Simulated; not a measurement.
The bismuth ion Bi2+, 81 electrons, occupied as [Hg] 6p1. Method: scalar-relativistic Kohn-Sham, revPBE, spin-unpolarised, spherical densities, point nucleus; computed with a radial shooting solver on a logarithmic mesh with Libxc functionals.

Radial electron density D(r) = 4 pi r^2 rho(r):

```
   r/bohr * D(r) (the largest magnitude, 158, reaches the edge; | marks zero)
 0.001754 |         *
 0.002358 |             *
 0.003195 |                   *
  0.00433 |                          *
 0.005869 |                                 *
 0.007954 |                                      *
  0.01078 |                                       *
  0.01461 |                                     *
   0.0198 |                                   *
  0.02662 |                                      *
  0.03608 |                                                *
  0.04889 |                                                      *
  0.06627 |                                                *
  0.08981 |                                          *
   0.1217 |                                                 *
    0.165 |                                             *
   0.2236 |                              *
   0.3006 |                                *
   0.4073 |                               *
   0.5521 |               *
   0.7482 |         *
    1.014 |       *
    1.374 |   *
    1.863 | *
    2.524 |*
    3.394 *
    4.599 *
    6.233 *
```

D(r) has 4 maxima, at r = 0.0104, 0.0489, 0.135, 0.347 bohr, and minima at 0.0203, 0.0870, 0.246 bohr, inside which lie 1.88, 10.99, 30.08 electrons.

Cost: the run behind this took 0.3 s on one thread (processor not recorded).
